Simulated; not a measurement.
Geometry optimisation, DFT r2SCAN-D3(BJ), scalar-relativistic, plane waves, PAW.

The input (input.yaml):

```yaml
crystal:
  lattice:
    - [7.398, 0.0, 0.0]
    - [-3.699, 6.406856, 0.0]
    - [0.0, 0.0, 11.0]
  atoms:
    - { symbol: C, position: [0.0, 0.0, 0.09090909] }
    - { symbol: C, position: [0.22222222, 0.11111111, 0.09090909] }
    - { symbol: C, position: [0.0, 0.33333333, 0.09090909] }
    - { symbol: C, position: [0.22222222, 0.44444444, 0.09090909] }
    - { symbol: C, position: [0.0, 0.66666666, 0.09090909] }
    - { symbol: C, position: [0.22222222, 0.77777777, 0.09090909] }
    - { symbol: C, position: [0.33333333, 0.0, 0.09090909] }
    - { symbol: C, position: [0.55555556, 0.11111111, 0.09090909] }
    - { symbol: C, position: [0.33333333, 0.33333333, 0.09090909] }
    - { symbol: C, position: [0.55555555, 0.44444444, 0.09090909] }
    - { symbol: C, position: [0.33333333, 0.66666666, 0.09090909] }
    - { symbol: C, position: [0.55555555, 0.77777777, 0.09090909] }
    - { symbol: C, position: [0.66666667, 0.0, 0.09090909] }
    - { symbol: C, position: [0.88888889, 0.11111111, 0.09090909] }
    - { symbol: C, position: [0.66666667, 0.33333333, 0.09090909] }
    - { symbol: C, position: [0.88888889, 0.44444444, 0.09090909] }
    - { symbol: C, position: [0.66666666, 0.66666666, 0.09090909] }
    - { symbol: C, position: [0.88888889, 0.77777777, 0.09090909] }
    - { symbol: S, position: [0.7037037, 0.74074073, 0.25363636] }
    - { symbol: H, position: [0.74043919, 0.93511767, 0.27181818] }
    - { symbol: H, position: [0.49828816, 0.65659908, 0.27181818] }
basis:
  ecutwfc: 500.0
kpoints:
  mp_grid: { grid: [2, 2, 1] }
hamiltonian:
  xc: r2scan
  dispersion: d3bj
scf:
  occupations: { method: fermi_dirac, width: 0.05 }
  lower_state_search: "off"
relax:
  f_tol: 0.03
  max_steps: 60
  adjacent_minimum: "off"
```

Launched with:

```bash
$ dft run input.yaml --threads 2 --pin off --max-ram 5120MiB --backend cpu --events-out ev --progress --plain --runs-dir out
```

Q: Where does it end, and by what steps?

A: The run converged. The force dipped under the threshold on the way, but the program's further checks kept it going. Limits of this set-up: coarse k mesh, slab without dipole correction, a typed lattice constant that wasn't relaxed here. After 19 steps the energy has fallen by 5.302 eV; S19 moved furthest, 1.70 Å. Parted: C17–S19 (1.85 → 3.67 Å).

```json
{"step": "0", "energy less start (eV)": "0.0000", "largest force component (eV/Å)": "7.733", "accepted": "yes"}
{"step": "1", "energy less start (eV)": "-1.9001", "largest force component (eV/Å)": "6.083", "accepted": "yes"}
{"step": "2", "energy less start (eV)": "-3.0370", "largest force component (eV/Å)": "3.891", "accepted": "yes"}
{"step": "3", "energy less start (eV)": "-3.8653", "largest force component (eV/Å)": "3.007", "accepted": "yes"}
{"step": "4", "energy less start (eV)": "-4.5165", "largest force component (eV/Å)": "1.728", "accepted": "yes"}
{"step": "5", "energy less start (eV)": "-4.9095", "largest force component (eV/Å)": "1.024", "accepted": "yes"}
{"step": "6", "energy less start (eV)": "-5.1456", "largest force component (eV/Å)": "0.452", "accepted": "yes"}
{"step": "7", "energy less start (eV)": "-5.2500", "largest force component (eV/Å)": "0.209", "accepted": "yes"}
{"step": "8", "energy less start (eV)": "-5.2863", "largest force component (eV/Å)": "0.232", "accepted": "yes"}
{"step": "9", "energy less start (eV)": "-5.2499", "largest force component (eV/Å)": "1.001", "accepted": "no"}
{"step": "10", "energy less start (eV)": "-5.2951", "largest force component (eV/Å)": "0.103", "accepted": "yes"}
{"step": "11", "energy less start (eV)": "-5.2970", "largest force component (eV/Å)": "0.089", "accepted": "yes"}
{"step": "12", "energy less start (eV)": "-5.2953", "largest force component (eV/Å)": "0.274", "accepted": "no"}
{"step": "13", "energy less start (eV)": "-5.2990", "largest force component (eV/Å)": "0.064", "accepted": "yes"}
{"step": "14", "energy less start (eV)": "-5.3003", "largest force component (eV/Å)": "0.077", "accepted": "yes"}
{"step": "15", "energy less start (eV)": "-5.3009", "largest force component (eV/Å)": "0.116", "accepted": "yes"}
{"step": "16", "energy less start (eV)": "-5.3015", "largest force component (eV/Å)": "0.024", "accepted": "yes"}
{"step": "17", "energy less start (eV)": "-5.3015", "largest force component (eV/Å)": "0.024", "accepted": "yes"}
{"step": "18", "energy less start (eV)": "-5.3018", "largest force component (eV/Å)": "0.016", "accepted": "yes"}
{"step": "19", "energy less start (eV)": "-5.3019", "largest force component (eV/Å)": "0.025", "accepted": "yes"}
```

```xyz
21
Lattice="7.3980 0.0000 0.0000 -3.6990 6.4069 0.0000 0.0000 0.0000 11.0000" Properties=species:S:1:pos:R:3
C 0.004 0.014 0.837
C 1.240 0.728 0.840
C -1.238 2.159 0.842
C 0.004 2.876 0.840
C -2.459 4.297 0.836
C -1.238 5.002 0.838
C 2.461 0.023 0.839
C 3.702 0.740 0.838
C 1.241 2.162 0.839
C 2.462 2.867 0.833
C 0.003 4.286 0.835
C 1.240 5.000 0.827
C 4.939 0.026 0.835
C 6.160 0.731 0.839
C 3.702 2.150 0.837
C 4.939 2.864 0.839
C 2.462 4.295 0.825
C 3.703 5.011 0.831
S 2.166 4.737 4.460
H 2.224 5.760 3.592
H 1.315 4.064 3.670
```

Whether the end is a true minimum wasn't checked by a vibrational analysis.

The run took 6 min on 2 threads of Arm Neoverse V2 (shared host), peak memory 1.7 GiB.
